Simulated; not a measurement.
`CO[BH][ZnH]` + HBr → `COBBr` + `[ZnH2]` at 298.15 K and 1 bar (cleavage of the B–Zn bond).

Program: an electronic-structure code. Geometries: PBE0-D4/def2-TZVP. ΔE: electronic, gas phase. CBS: MP2 limit from def2 TZ/QZ plus the TZ coupled-cluster correction, frozen cores. For Br outer-core shells are correlated without core-valence functions, which leaves a few kJ/mol of doubt a bond. Scalar relativity is left out up to krypton. Each species was taken in one conformer, which may not be the lowest.

| species | CCSD(T)/CBS energy (Eh) | H − E (kJ/mol) | S (J/(mol·K)) |
| --- | --- | --- | --- |
| `CO[BH][ZnH]` | -1919.39909 | 179.4 | 325.2 |
| HBr | -2573.91920 | 24.6 | 198.6 |
| `COBBr` | -2713.81497 | 164.5 | 314.7 |
| `[ZnH2]` | -1779.54550 | 39.9 | 200.9 |

H − E and S are ideal-gas, rigid-rotor, harmonic terms from PBE0-D4/def2-TZVP, for one conformer and one mirror image of each species. 1 Eh = 2625.50 kJ/mol, R = 8.31446 J/(mol·K).

Task: By hand: ΔE, ΔH, ΔS and ΔG.

Result: ΔE = (-2713.81497) + (-1779.54550) − (-1919.39909) − (-2573.91920) = -0.04218 Eh = -110.7 kJ/mol. Δ(H − E) = 164.5 + 39.9 − 179.4 − 24.6 = 0.4, so ΔH = -110.3 kJ/mol. ΔS = 314.7 + 200.9 − 325.2 − 198.6 = -8.2 J/(mol·K). ΔG = -110.3 − 298.15 × (-8.2)/1000 = -107.9 kJ/mol.

Task: By hand: the equilibrium constant, and the temperature at which ΔG would vanish if ΔH and ΔS stayed fixed.

Result: log₁₀ K = −ΔG/(RT ln 10) = 18.9. ΔG = 0 at ΔH/ΔS = 13451 K, far beyond where these terms or the molecules hold.

The number of gas molecules stays the same, so ΔS is small and ΔH decides. A doubt of 5 kJ/mol in ΔE shifts log₁₀ K by 0.9 here. Other conformers and mirror images would add mixing entropy, several J/(mol·K) or more a flexible species. These are equilibria of isolated gas molecules and say nothing of rates. Largest T1 diagnostic: 0.016 (customary marks: 0.02 for closed shells, 0.045 for open ones).

Wall times of runs on species here (2 to 9 atoms): PBE0-D4/def2-TZVP relaxation (4 runs), 2.5 to 32 s each; PBE0-D4/def2-TZVP vibrational analysis (4 runs), 3.5 to 85 s each. They ran on 2 to 4 threads of AMD EPYC 7R13 or Arm Neoverse V2 (where recorded). Some hosts were shared with other jobs. The program was a development build.
